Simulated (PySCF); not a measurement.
CF3, doublet, at a GFN2-xTB geometry.

Input for PySCF:
```python
from pyscf import gto, scf, dft

mol = gto.Mole()
mol.atom = '''
    F    -0.61970144    1.10330442   -0.05681889
    C    -0.00906407   -0.00843182    0.30888598
    F    -0.64050898   -1.08653107   -0.11720652
    F     1.26625314   -0.01115214   -0.03189858
'''
mol.basis = 'cc-pvdz'
mol.spin = 1
mol.verbose = 5
mol.build()

mf = dft.UKS(mol)
mf.xc = 'b3lyp'
mf.kernel()
mf.analyze()
```

Problem. Predict the number of basis functions from PySCF with B3LYP/cc-pVDZ.

Solution. 56

Problem. What <S^2> does B3LYP/cc-pVDZ give?

Solution. 0.752

Problem. Estimate the nuclear repulsion energy that B3LYP/cc-pVDZ returns for this input.

Solution. 123.6376 Eh

The <S^2> belongs to the state on which the SCF converged, which isn't shown to be the lowest. The number of basis functions and the nuclear repulsion energy don't depend on that state.
